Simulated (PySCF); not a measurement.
**NMR problem set**

- geometry: GFN2-xTB
- σ from GIAO-PBE0/pcSseg-1
- J couplings at B3LYP/pcJ-1 (spin–dipole term left out of most H,H and C,H couplings)
- run in PySCF
- gas phase, non-relativistic Hamiltonian, one conformer, rapidly exchanging positions averaged

References, each an isolated molecule treated in the same way: TMS for 1H (31.72 ppm) and 13C (186.93 ppm). Multiplet labels drop J under 1 Hz and among equivalent protons, and merge close values. Unscaled 3J(H,H) run several per cent high. Splittings of carbon signals by F and P are missing where no couplings were computed. Where no couplings were computed, multiplicities follow the n + 1 count of equivalent neighbours, and m marks all less simple cases (inequivalent or close neighbours, rings, F or P nearby). Shifts are as computed. Against solution values, carbons near 30 ppm lie about +3 ppm off and those near 130 ppm about +5 ppm; carbons on Cl a further +6 ppm (rms about the fit 2.1 ppm; single classes can miss by 10 ppm). Of 1328 compounds with measured shifts, 309 miss one by over three times the rms of a fit or turn the order of signals round; such compounds aren't used in these exercises. Signals without a measured value on file couldn't be tested in this way; 1H shifts scatter by 0.2 ppm about their fit, and single ones miss by 0.5 ppm. Carbons bonded to Cl come out too deshielded.

(1) C₄H₂Cl₂F₂. 1H NMR (300 MHz, computed): δ 4.35 (s, 2H). 13C{1H} NMR (computed): δ 126.6, 94.6, 84.5, 36.2. Give a structure.

(2) C₅H₇N. 1H NMR (300 MHz, computed): δ 6.11 (s, 1H), 6.06 (t, J = 1.5 Hz, 1H), 2.29 (qd, J = 8.0, 1.5 Hz, 2H), 1.27 (t, J = 8.0 Hz, 3H). 13C{1H} NMR (computed): δ 137.6, 133.8, 123.4, 35.2, 16.8. Give a structure.

## Answers

(1) SMILES FC(F)(Cl)C#CCCl. Rings plus π bonds: 2 (no ring in the answer). 4 carbon signals for 4 carbons: no two carbons are equivalent. Carbon types of the structure: 3 × C, 1 × CH2, which accounts for all hydrogens. δC 126.6: propargylic fully substituted sp3 carbon bonded to Cl and 2 F; 3 electronegative neighbours deshield it. δC 94.6, 84.5: alkyne carbon; sp carbons lie upfield of alkene carbons because the cylindrical π system leaves one tensor component strongly shielded. δC 36.2: propargylic sp3 CH2 bonded to Cl; the inductive effect lowers its shielding. δH 4.35: hydrogen on a propargylic sp3 CH2 bonded to Cl; its carbon carries Cl, an electronegative neighbour.

The data come from this structure; uniqueness wasn't tested.

(2) `InChI=1S/C5H7N/c1-3-5(2)4-6/h2-3H2,1H3`. The formula gives 3 degrees of unsaturation (no ring in the answer). 5 carbon signals for 5 carbons: no two carbons are equivalent. Carbon types of the structure: 2 × C, 2 × CH2, 1 × CH3, which accounts for all hydrogens. δC 137.6: terminal =CH2 carbon; an sp2 carbon of a C=C bond. δC 133.8: fully substituted alkene carbon; the olefinic region. δC 123.4: nitrile carbon; this is the usual window of a C≡N carbon, which has no attached hydrogen. δH 2.29: hydrogen on an allylic sp3 CH2; allylic position. The protons at 2.29 and 1.27 share a coupling of 8.0 Hz (vicinal).

The data come from this structure; uniqueness wasn't tested.

Wall-clock times: PBE0/pcSseg-1 NMR shielding (2 runs, 10 to 13 atoms), 10 to 18 s each; B3LYP/pcJ-1 indirect spin-spin coupling (13 atoms), 27 s. They ran on one thread of Arm Neoverse V1 (where recorded). Each time covers all that its run computed. Some hosts were shared with other jobs.
